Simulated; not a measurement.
Start from `FC(F)(F)[SeH]` and change one element to get `OC(F)(F)F`.

PBE0-D4/def2-TZVP geometries, multiplicity 1. Each molecule was computed in one conformer, which needn't be the lowest.

Scalar relativity is left out up to krypton.

```json
{"property": "HOMO–LUMO gap (ωB97M-V/def2-TZVPP) / eV", "`FC(F)(F)[SeH]`": "11.12"}
{"property": "LUMO energy (PBE/def2-TZVPP) / eV", "`FC(F)(F)[SeH]`": "-1.72"}
{"property": "HOMO energy (PBE/def2-TZVPP) / eV", "`FC(F)(F)[SeH]`": "-6.38"}
{"property": "HOMO energy (B3LYP/def2-TZVPP) / eV", "`FC(F)(F)[SeH]`": "-7.43"}
{"property": "LUMO energy (B3LYP/def2-TZVPP) / eV", "`FC(F)(F)[SeH]`": "-1.11"}
{"property": "size of the dipole moment (ωB97M-V/def2-TZVPP) / D", "`FC(F)(F)[SeH]`": "1.41"}
```

What does the change do to each property? (An estimate is asked.)

The calculation gave: 
| property | `OC(F)(F)F` | shift |
| --- | --- | --- |
| HOMO–LUMO gap (ωB97M-V/def2-TZVPP) / eV | 15.21 | 4.09 |
| LUMO energy (PBE/def2-TZVPP) / eV | -0.20 | 1.52 |
| HOMO energy (PBE/def2-TZVPP) / eV | -8.57 | -2.19 |
| HOMO energy (B3LYP/def2-TZVPP) / eV | -10.28 | -2.85 |
| LUMO energy (B3LYP/def2-TZVPP) / eV | 0.25 | 1.36 |
| size of the dipole moment (ωB97M-V/def2-TZVPP) / D | 1.97 | 0.56 |

With PBE0 the HOMO falls by 2.91 eV and the LUMO rises by 1.52 eV, so the gap widens by about 4.43 eV. PBE moves the HOMO by -2.19 eV and ωB97M-V by -3.18 eV. Dipoles are sizes alone; their direction can turn.

B3LYP here is the variant with VWN-RPA as its local correlation; programs differ in this.

Spin–orbit coupling is left out; it splits and shifts lone-pair levels of the heavy atoms by tenths of an eV.

Positive LUMOs are unbound, so they and the gaps depend on the basis.

Wall times of runs on species here (6 atoms): PBE0-D4/def2-TZVPP single point (2 runs), 1.6 to 6.5 s each; B97M-V/def2-TZVPP single point (2 runs), 3.9 to 6.5 s each; wB97M-V/def2-TZVPP single point (2 runs), 5.5 to 7 s each; PBE0-D4/def2-TZVP relaxation (2 runs), 12 to 16 s each; PBE0-D4/def2-TZVP vibrational analysis (2 runs), 55 to 60 s each. They ran on 2 to 4 threads of Arm Neoverse V2 (where recorded). Some hosts were shared, and the program was a development build.
